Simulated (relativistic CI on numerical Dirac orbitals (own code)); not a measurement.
**Th XVIII: sensitivity of the levels to the model**

Base calculation: Dirac-Coulomb-Breit CI, separate exchange-only KLI orbitals for each configuration, a model potential for QED, unscaled Slater integrals.

Configuration list (outside the closed core [Kr] 4d10 4f14): 5s2.5p6.5d5, 5s2.5p6.5d4.5f, 5s2.5p5.5d6, 5s2.5p6.5d4.6s, 5s2.5p6.5d4.6p, 5s.5p6.5d6, 5s2.5p6.5d3.5f.6s, 5s2.5p6.5d3.6s.6p, 5s2.5p6.5d4.7s, 5s2.5p6.5d3.6s2, 5s2.5p6.5d2.5f.6s2, 5s2.5p6.5d2.6s2.6p, 5s2.5p6.5d2.6s2.7s, 5p6.5d7, 5p5.5d8. Double excitations out of closed p, d and f shells are left out; levels of such configurations are missing from the list, as are those of other unlisted configurations, and high levels can miss mixing partners.

Variants: (1) valence Slater integrals scaled by 0.9; (2) Breit term removed; (3) configuration mixing switched off. Shifts of the energy above 5s2.5p6.5d5 4P_5/2, in cm⁻¹, for the lowest level and the first level of each name with at least 55 % of one term (blank where a level changes its place among those of its configuration and J or its character, or is not in the variant):

| Level | Base | Δ(1) | Δ(2) | Δ(3) |
| --- | --- | --- | --- | --- |
| 5s2.5p6.5d5 4P_5/2 | 0 | 0 | 0 | 0 |
| 5s2.5p6.5d5 4D_1/2 | 133216 | -1054 | +2227 | +431 |
| 5s2.5p6.5d5 2I_13/2 | 138047 | -1867 | +2484 | -891 |
| 5s2.5p6.5d5 2G_7/2 | 155088 | -3420 | +2329 | +502 |
| 5s2.5p6.5d5 4F_5/2 | 156821 | -3600 | +2216 | -8 |
| 5s2.5p6.5d5 2G_9/2 | 183463 | -5821 | +2407 | +27 |
| 5s2.5p6.5d5 2H_11/2 | 209290 | -2490 | +3581 | -540 |
| 5s2.5p6.5d5 2P_3/2 | 212195 |  | +2648 | +774 |
| 5s2.5p6.5d5 2P_1/2 | 251215 | -7627 | +3173 | +1354 |
| 5s2.5p6.5d4.6s 6D_3/2 | 744819 | +1399 | +152 | -846 |
| 5s2.5p6.5d4.6s 6D_5/2 | 765772 | +473 | +435 | -860 |
| 5s2.5p5.5d6 6F°_11/2 | 769534 | +7649 | +3013 | +1243 |
| 5s2.5p5.5d6 6F°_9/2 | 824294 | +8282 | +4043 | +3174 |

At this charge energies of transitions that change n are usually good to better than 1 %, and those within a shell (Δn = 0) to a few per cent. Terms inside the open d or f shell come out 10 to 20 % too wide with unscaled integrals.

Ionisation energy from the two ground configurations alone: base 388.335 eV; valence Slater integrals scaled by 0.9 388.228 eV. The NIST ASD value (theoretical) is 389 eV.

LS names give the leading component of a level, which can be under half, so a name can repeat, a term be missing and a line seem to break the LS rules.

Run times: 4 timed runs behind this took 1.5 to 1.7 s of wall time each, on one thread of Arm Neoverse V2. The hosts were shared, so the times are rough.
